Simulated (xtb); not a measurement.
CdCl2 (SMILES [Cl][Cd][Cl]), singlet, at a GFN2-xTB geometry (such geometries of metal compounds can be far from the true shape). Base run: xtb with GFN1-xTB.

Geometry (Å):
```xyz
3

Cd    -0.3967     0.1839    -0.3145
Cl     1.7962     0.0993    -0.9055
Cl    -0.6761    -0.6185     1.7934
```
All else is at xtb's defaults.
Base energy -9.39764 Eh.

Variants of this job, named by their change:

```csv
change,ΔE vs base (eV),SCF cycles,dipole (D)
base,0.00,7,5.03
charge = 1; multiplicity = 4,19.31,9,-
charge = 1; multiplicity = 2,14.70,9,-
charge = 0; multiplicity = 5,14.20,10,3.35
charge = 2; multiplicity = 1,34.90,10,-
charge = -1; multiplicity = 2,-6.10,8,-
charge = 0; multiplicity = 3,4.08,8,1.10
```

All states are at the same geometry, so the differences are vertical. In GFN-xTB differences between charges lack an empirical shift and aren't ionisation energies, and spin states lack spin polarisation.
